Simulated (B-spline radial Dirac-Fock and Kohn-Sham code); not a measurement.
**Form factor and incoherent scattering function of Rn¹⁹⁺**

System: radon as Rn¹⁹⁺, [Kr] 4d10 4f14 5s2 5p5.

The run's input, task.json:

```json
{"items": [{
  "Z": 86,
  "q": 19,
  "cfg": [[1, 0, 2], [2, 0, 2], [2, 1, 6], [3, 0, 2], [3, 1, 6], [3, 2, 10], [4, 0, 2], [4, 1, 6], [4, 2, 10], [4, 3, 14], [5, 0, 2], [5, 1, 5]],
  "A": 222,
  "rrms": 5.6915,
  "do": ["scatter"],
  "s": [0.0, 0.05, 0.1, 0.15, 0.2, 0.25, 0.3, 0.35, 0.4, 0.45, 0.5, 0.6, 0.7, 0.8, 0.9, 1.0, 1.1, 1.2, 1.4, 1.6, 1.8, 2.0, 2.5, 3.0, 3.5, 4.0, 5.0, 6.0],
  "pz": [0, 0.1, 0.2, 0.3, 0.4, 0.5, 0.6, 0.8, 1.0, 1.2, 1.4, 1.6, 1.8, 2.0, 2.5, 3.0, 4.0, 5.0, 7.0, 10.0, 15.0, 20.0, 30.0, 40.0, 60.0, 100.0],
  "hv_scatter": [1000, 5000, 10000, 17479.3, 20000, 30000, 100000, 200000]
}]}
```

Run with: `python xray_run.py task.json out`

These are calculated numbers from a radial B-spline solver; the model is relativistic Hartree-Fock (Dirac-Fock) wave functions, averaged over the configuration. f₀ is the Fourier transform of the spherical electron density, S the Waller-Hartree incoherent function, and s = sin θ/λ.

```csv
s (Å⁻¹),f₀,S
0,67.000,0.000
0.05,66.800,0.178
0.1,66.208,0.699
0.15,65.245,1.523
0.2,63.944,2.594
0.25,62.350,3.849
0.3,60.511,5.224
0.35,58.483,6.668
0.4,56.319,8.141
0.45,54.072,9.614
0.5,51.787,11.073
0.6,47.260,13.907
0.7,42.974,16.593
0.8,39.054,19.097
0.9,35.538,21.403
1,32.415,23.520
1.1,29.650,25.479
1.2,27.209,27.315
1.4,23.172,30.707
1.6,20.106,33.816
1.8,17.831,36.695
2,16.154,39.362
2.5,13.373,44.967
3,11.228,49.021
3.5,9.269,51.943
4,7.643,54.175
5,5.641,57.448
6,4.708,59.715
```

f₀ starts at the number of electrons, 67, and has fallen to half at s ≈ 0.97 Å⁻¹. The sum of ⟨r²⟩ over the electrons is 10.88 bohr².
